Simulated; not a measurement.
These are the eigenvalues of the occupied orbitals of an atom or ion with whole-number occupations (hartree). Calculated with a radial shooting solver on a logarithmic mesh with Libxc functionals: Dirac Kohn-Sham, BLYP, spin-unpolarised, spherical densities, finite nucleus; Fermi nuclear charge, rms radius of each element as measured or else 0.836 A^(1/3) + 0.57 fm.

| orbital | eigenvalue |
|---|---|
| 1s1/2 | -5780.610 |
| 2s1/2 | -1139.096 |
| 2p1/2 | -1105.698 |
| 2p3/2 | -841.3862 |
| 3s1/2 | -303.0357 |
| 3p1/2 | -287.1835 |
| 3p3/2 | -224.3713 |
| 3d3/2 | -199.4891 |
| 3d5/2 | -187.8232 |
| 4s1/2 | -87.07388 |
| 4p1/2 | -79.55314 |
| 4p3/2 | -62.18509 |
| 4d3/2 | -50.37395 |
| 4d5/2 | -47.36777 |
| 4f5/2 | -31.82132 |
| 4f7/2 | -30.96581 |
| 5s1/2 | -25.25065 |
| 5p1/2 | -22.03834 |
| 5p3/2 | -17.30246 |
| 5d3/2 | -12.56758 |
| 5d5/2 | -11.85402 |
| 6s1/2 | -8.09675 |
| 6p1/2 | -6.95208 |
| 5f5/2 | -6.37061 |
| 5f7/2 | -6.23011 |
| 6p3/2 | -5.85670 |
| 7p1/2 | -3.29601 |

Which element is it, and in what charge state? The configuration may be excited. Open shells, if any, fill j = l - 1/2 first.

Answer. Z = 104, rutherfordium, charge +9: Rf9+ in [Rn] 5f8 7p1. The list shows which subshells hold electrons but not how many an open one holds; the 1s level, -5780.6 hartree, gives Z - s = 107.5 by -(Z - s)^2/2, which with screening and relativity narrows Z to a few neighbours, and the depths of the outer levels then fix element, charge and occupations together.

The calculation behind this took 0.23 s on one thread (processor not recorded).
